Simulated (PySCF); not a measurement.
Geometry:
```tsv
atom	x (Å)	y (Å)	z (Å)
Ta1	0.083	-0.005	0.081
O2	-0.187	-0.139	1.806
O3	1.816	-0.028	-0.171
Cl4	-0.811	2.067	-0.716
Cl5	-0.901	-1.894	-1.000
```

Total charge -1.

Geometry: PBE0-D3(BJ)/def2-SVP; GIAO absolute shieldings from PySCF, gas phase, scalar relativity only through the core potential, averaged over equivalent atoms.

At PBE0/pcSseg-1 (def2-TZVP on Ta) (122 basis functions, 7.7 s wall time on 1 thread of an Arm Neoverse V1, shared host):
```tsv
atoms	σ (ppm)
O2/O3	-472.6
Cl4/Cl5	859.5
```

Question: Estimate the result of repeating the calculation with wB97X-D/pcSseg-1 (def2-TZVP on Ta).

Answer: 
```csv
atoms,σ at wB97X-D/pcSseg-1 (def2-TZVP on Ta),change
O2/O3,-462.0,+10.6
Cl4/Cl5,881.2,+21.7
```

The largest change is at Cl4/Cl5 (chlorine bonded to Ta). Cost: 122 basis functions, 10 s wall time on 1 thread of an Arm Neoverse V1, shared host.

Ta is described by an effective core potential, so it has no shielding of its own here; spin–orbit effects on the atoms bonded to it, which can be large, are absent, and the values of these neighbours are rough.
